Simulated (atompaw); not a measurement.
## P (Z = 15): PAW (atompaw) pseudisation with PBE, scalar-relativistic reference atom.

atompaw 4.2.0.5 was run on this input:

```
P 15
GGA-PBE scalarrelativistic loggrid 1500 logderivrange -4 5 226
3 3 0 0 0 0
3 1 1
0 0 0
c
c
v
c
v
2
1.25 0.90 1.15 0.70
y
-1.8
n
y
0.25
n
y
0.45
y
3
n
custom rrkj gramschmidtortho sinc
3 0 ultrasoft
1.25
1.20
1.25
1.25
1.25
1.05
PWSCFOUT
UPFDX 0.0125d0 UPFXMIN -7.d0 UPFZMESH 15.d0
END
```

Command:

```bash
atompaw < P.input > P.log
```

The program printed (summary file):

```
[... start of the log left out ...]
   Valence                  :      -53.05328556881447

 PAW parameters:
       lmax =            2
         rc =    1.2576747230700704
        irc =          978
   rc_shape =   0.90032486873919482
    rc_vloc =    1.1522590779859019
    rc_core =   0.70344915179887013
   Vloc: Non norm-conserving form with l= 3;e=   0.0000E+00
   Projector type: RRKJ pseudization + Gram-Schmidt ortho.
   Sinc^2 compensation charge shape zeroed at   9.0032E-01

 Number of basis functions     6
 No.   n  nodes  l      Energy         Cp coeff         Occ
  1    3    2    0   -0.2495747E+01  0.1000000E+01  0.2000000E+01
  2  999    3    0   -0.1800000E+01 -0.4587801E-02  0.0000000E+00
  3    3    1    1   -0.1784194E+01  0.1000000E+01  0.1000000E+01
  4  999    2    1    0.2500000E+00  0.6991808E-02  0.0000000E+00
  5  999    0    2    0.4500000E+00  0.1000000E+01  0.0000000E+00
  6  999    1    2    0.3000000E+01  0.1478183E+00  0.0000000E+00

 Eigenvalues of overlap operator (in the basis of projectors):
    1       -1.72787920E+00
    2        4.85916615E+00
    3        5.11571067E+00
    4        6.52117372E+00
    5        1.31744063E+01
    6        2.18945562E+01

The overlap operator has at least one negative eigenvalue!
It might be not positive definite...
Program is stopping.
This probably means that your projectors are too similar
or that your PAW basis is incomplete.
Advice: try to change your input parameters (f.i. : reference energies).
```

The run stopped because the overlap operator built from these waves and projectors is not positive definite.

The run took about 0.36 s on one core of a shared server CPU.
